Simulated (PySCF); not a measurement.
# Mayer bond orders and bond lengths

C5H7F2NOSi.
Numbering: `[N:1]#[C:2][C@:3]1([CH:4]([F:5])[F:6])[CH2:7][O:8][SiH2:9][CH2:10]1` (hydrogens: H11 on C4; H12, H13 on C7; H14, H15 on Si9; H16, H17 on C10)

Cartesian coordinates in Å at the GFN2-xTB level; atoms count from 1:
```
atom  x, y, z in Å
N1     0.1118    2.8246   -0.5135
C2    -0.1255    1.7293   -0.2936
C3    -0.4010    0.3324   -0.0327
C4    -1.9140    0.1125   -0.1371
F5    -2.5759    0.8132    0.8129
F6    -2.2234   -1.1884    0.0741
C7     0.1130   -0.0286    1.3826
O8     1.4799   -0.3057    1.3260
Si9    2.0685   -0.7095   -0.1446
C10    0.3840   -0.5246   -1.0360
H11   -2.3210    0.4023   -1.1184
H12   -0.0503    0.7948    2.0845
H13   -0.4220   -0.9134    1.7456
H14    3.0356    0.2952   -0.5597
H15    2.5303   -2.0895   -0.1330
H16    0.4182   -0.0461   -2.0123
H17   -0.1151   -1.4863   -1.1558
```

Bond orders from the PBE0/pcSseg-1 density (PySCF). The structure is a single GFN2-xTB conformer in the gas phase; no vibrational or solvent corrections.

How far do the computed orders between heavy atoms stray from the drawn ones?

The largest departure is 0.124, at Si9–C10 (drawn single, 0.876). Drawn single, order below 0.88: Si9–C10 (0.876).

Give the Mayer order of every bond, beside its length.

| bond | drawn as | length (Å) | Mayer order |
| --- | --- | --- | --- |
| N1–C2 | triple | 1.142 | 3.059 |
| C2–C3 | single | 1.448 | 0.915 |
| C3–C4 | single | 1.532 | 0.952 |
| C4–F5 | single | 1.353 | 0.971 |
| C4–F6 | single | 1.354 | 0.952 |
| C3–C7 | single | 1.548 | 0.925 |
| C7–O8 | single | 1.396 | 0.911 |
| O8–Si9 | single | 1.635 | 0.968 |
| Si9–C10 | single | 1.915 | 0.876 |
| C10–C3 | single | 1.535 | 0.976 |
| C4–H11 | single | 1.101 | 0.954 |
| C7–H12 | single | 1.094 | 0.942 |
| C7–H13 | single | 1.096 | 0.946 |
| Si9–H14 | single | 1.455 | 0.926 |
| Si9–H15 | single | 1.455 | 0.920 |
| C10–H16 | single | 1.088 | 0.949 |
| C10–H17 | single | 1.090 | 0.938 |

Bonds between the same two heavy elements. C–C: lowest C2–C3 (0.915, 1.448 Å), highest C10–C3 (0.976, 1.535 Å); in 2 of the 6 pairs the longer bond (by over 0.003 Å) has the higher order (by 0.02 or more). C–F: all 2 within 0.02 of one another (0.952 to 0.971).

Sum the orders of all bonds at each heavy atom with more than one neighbour and set the sums beside the valence in the SMILES.

C2 3.974 (drawn 4), C3 3.768 (drawn 4), C4 3.829 (drawn 4), C7 3.724 (drawn 4), O8 1.879 (drawn 2), Si9 3.690 (drawn 4), C10 3.739 (drawn 4). Orders between atoms that aren't bonded are not in these sums.

Mayer orders depend on the basis set.

Time and hardware: the PBE0/pcSseg-1 NMR shielding run behind this (17 atoms in its input) took 40 s (wall time) on one thread (processor not recorded).
